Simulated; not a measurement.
Two members of one family (Series SnH2MeX), computed with an electronic-structure code in the gas phase; def2 core potentials for Sn, no spin–orbit coupling. The two geometries come from different levels. Binding counts from free atoms in the multiplicity of their measured ground term, without zero-point energy. A dash marks a value that wasn't run or was left out as unsound. The structures are stationary points that may keep the symmetry of their start.

First: SnH2Me(NHMe) (singlet, charge 0, PBE-D4/def2-SVP geometry).

```csv
atom,x (Å),y (Å),z (Å)
Sn1,-0.280,-0.531,-0.775
H2,-0.490,0.485,-2.163
H3,0.728,-1.895,-1.200
C4,-2.156,-1.188,0.079
H5,-2.719,-1.794,-0.657
H6,-2.758,-0.304,0.364
H7,-1.967,-1.805,0.979
N8,0.574,0.720,0.645
C9,1.852,1.354,0.357
H10,0.588,0.269,1.568
H11,2.743,0.675,0.302
H12,1.800,1.884,-0.619
H13,2.085,2.130,1.121
```

```csv
level,HOMO (eV),LUMO (eV),gap (eV),vertical triplet (eV),binding per atom (eV)
PBE-D4/def2-SVP,-4.76,-0.28,4.48,–,3.46
PBE-D4/def2-TZVPD,-5.07,-0.77,4.30,–,3.46
r2SCAN-D4/def2-TZVP,-5.27,-0.28,4.98,4.48,3.40
PBE0-D4/def2-SVP,-6.17,0.57,6.74,–,3.41
PBE0-D4/def2-TZVP,-6.35,0.15,6.50,4.59,3.41
```

Second: SnH2Me(NEt2) (singlet, charge 0, r2SCAN-D4/def2-SVP geometry).

Cartesian coordinates in Å:
```
Sn -0.111 -1.723 -0.957
H -1.075 -2.883 -0.136
H -0.525 -1.579 -2.618
C 1.997 -2.190 -0.773
H 2.597 -1.337 -1.121
H 2.242 -3.071 -1.385
H 2.250 -2.400 0.276
N -0.624 0.079 -0.121
C -0.858 0.162 1.310
C 0.401 0.121 2.183
C -0.188 1.312 -0.760
C -1.338 2.277 -1.044
H -1.534 -0.659 1.613
H -1.417 1.094 1.529
H 0.931 -0.840 2.062
H 1.105 0.925 1.915
H 0.154 0.235 3.251
H 0.589 1.833 -0.156
H 0.310 1.070 -1.718
H -2.076 1.808 -1.712
H -1.860 2.566 -0.118
H -0.970 3.201 -1.520
```

Task: Estimate the same table for the second.

Result: 
```json
{"level": "PBE-D4/def2-SVP", "HOMO (eV)": "-4.35", "LUMO (eV)": "-0.13", "gap (eV)": "4.21", "vertical triplet (eV)": "–", "binding per atom (eV)": "3.83"}
{"level": "PBE-D4/def2-TZVPD", "HOMO (eV)": "-4.52", "LUMO (eV)": "-0.62", "gap (eV)": "3.90", "vertical triplet (eV)": "–", "binding per atom (eV)": "3.81"}
{"level": "r2SCAN-D4/def2-TZVP", "HOMO (eV)": "-4.71", "LUMO (eV)": "-0.11", "gap (eV)": "4.60", "vertical triplet (eV)": "4.28", "binding per atom (eV)": "3.75"}
{"level": "PBE0-D4/def2-SVP", "HOMO (eV)": "-5.65", "LUMO (eV)": "0.74", "gap (eV)": "6.39", "vertical triplet (eV)": "–", "binding per atom (eV)": "3.79"}
{"level": "PBE0-D4/def2-TZVP", "HOMO (eV)": "-5.76", "LUMO (eV)": "0.38", "gap (eV)": "6.14", "vertical triplet (eV)": "4.42", "binding per atom (eV)": "3.76"}
```

Wall times: PBE-D4/def2-SVP single point (3 runs, 13 to 22 atoms), 1.5 to 16 s each on 2 to 4 threads; PBE-D4/def2-TZVPD single point (3 runs, 13 to 22 atoms), 4.5 to 26 s each on 2 to 4 threads; r2SCAN-D4/def2-TZVP single point (5 runs, 13 to 22 atoms), 6 to 61 s each on 2 to 4 threads; PBE-D4/def2-SVP relaxation (13 atoms), 14 s on 2 threads; PBE0-D4/def2-SVP single point (3 runs, 13 to 22 atoms), 2 to 27 s each on 2 to 4 threads; PBE0-D4/def2-TZVP single point (6 runs, 13 to 22 atoms), 4.2 s to 2 min each on 2 to 4 threads; r2SCAN-D4/def2-SVP relaxation (22 atoms), 68 s on 4 threads. They ran on Arm Neoverse V2 or Intel Xeon at 2.5 GHz. Each time covers all that its run computed. The hosts were shared with other jobs. The program was a development build.
